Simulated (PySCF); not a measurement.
**Calculated NMR parameters of O=C([SiH2][SiH2]O[SiH3])C(F)(F)F**

```
Formula                               : C2H7F3O2Si3
SMILES                                : O=C([SiH2][SiH2]O[SiH3])C(F)(F)F
InChI                                 : InChI=1S/C2H7F3O2Si3/c3-2(4,5)1(6)9-10-7-8/h9-10H2,8H3
Point group of the computed structure : C1
Degrees of unsaturation               : 1
Carbon signals                        : 2
Proton signals                        : 3
```

Numbering as in the mapped SMILES `[O:1]=[C:2]([SiH2:3][SiH2:4][O:5][SiH3:6])[C:7]([F:8])([F:9])[F:10]`. Each H is labelled by its parent atom.

PySCF 2.14.0 with density-fitted response routines calculation with NMR shieldings at PBE0/pcSseg-1/GIAO and geometry from GFN2-xTB; one computed conformer, in vacuum, one averaged value for each set of equivalent atoms, non-relativistic.

Chemical shifts δ = σref − σ; ¹H and ¹³C and ²⁹Si vs TMS; ¹⁹F vs CFCl3; ¹⁷O against H2O, all at this level.

| carbon | δC, type | δH (multiplicity) | HMBC from (2–3 bonds) | span of the C tensor (ppm) |
| --- | --- | --- | --- | --- |
| C2 | 230.9, C | – | H(Si4), H(Si3) | 247 |
| C7 | 124.0, C | – | H(Si3) | 45 |

Other nuclei:
```json
{"atoms": "H(Si4)", "nucleus": "¹H", "environment": "hydrogen on a silicon bonded to O, Si", "δ (ppm)": "5.79", "σ (ppm)": "25.93"}
{"atoms": "H(Si6)", "nucleus": "¹H", "environment": "hydrogen on a silicon bonded to O", "δ (ppm)": "5.11", "σ (ppm)": "26.60"}
{"atoms": "H(Si3)", "nucleus": "¹H", "environment": "hydrogen on a silicon bonded to C, Si", "δ (ppm)": "4.47", "σ (ppm)": "27.25"}
{"atoms": "F8/F9/F10", "nucleus": "¹⁹F", "environment": "fluorine of a CF3 group", "δ (ppm)": "-93.8", "σ (ppm)": "264.8"}
{"atoms": "Si4", "nucleus": "²⁹Si", "environment": "silicon bonded to O, Si, 2 H", "δ (ppm)": "-28.8", "σ (ppm)": "378.0"}
{"atoms": "Si6", "nucleus": "²⁹Si", "environment": "silicon bonded to O, 3 H", "δ (ppm)": "-40.2", "σ (ppm)": "389.4"}
{"atoms": "Si3", "nucleus": "²⁹Si", "environment": "silicon bonded to C, Si, 2 H", "δ (ppm)": "-88.7", "σ (ppm)": "437.9"}
{"atoms": "O1", "nucleus": "¹⁷O", "environment": "carbonyl oxygen", "δ (ppm)": "862.5", "σ (ppm)": "-526.4"}
{"atoms": "O5", "nucleus": "¹⁷O", "environment": "oxygen bonded to 2 Si", "δ (ppm)": "-6.2", "σ (ppm)": "342.3"}
```

Carbon types of the structure: 2 × C, leaving 7 H on heteroatoms. δC 230.9: carbonyl carbon. δC 124.0: CF3 carbon; 3 electronegative neighbours deshield it. δH 5.79: hydrogen on a silicon bonded to O, Si. δH 5.11: hydrogen on a silicon bonded to O. δH 4.47: hydrogen on a silicon bonded to C, Si.

Splittings by ¹⁹F in the carbon and heteronuclear signals aren't shown, as no couplings were computed. Shifts are as computed. Against solution values, carbons near 30 ppm lie about +3 ppm off and those near 130 ppm about +5 ppm. Of 1309 compounds with measured shifts, 239 miss one by over three times the rms of a fit or turn the order of signals round; such compounds aren't used in these exercises. Unscaled 19F shifts against computed CFCl3 carry errors that often reach 10 to 50 ppm. Unscaled 17O shifts of doubly bonded oxygen tend to come out too high, by tens of ppm or more. Experimental scales use liquid or dissolved standards, which lie at an offset from isolated H2O (liquid H2O: subtract about 36 ppm). No couplings were computed; multiplicities are counted from neighbouring protons, with m where these are inequivalent, close in shift, in a saturated or five-membered ring or joined by F or P, and br s for small geminal =CH2 splittings.

Timing: the PBE0/pcSseg-1 NMR shielding run behind this (17 atoms in its input) took 89 s of wall time on one thread of Arm Neoverse N1, with a peak memory of 1 GiB. The host was shared with other jobs.
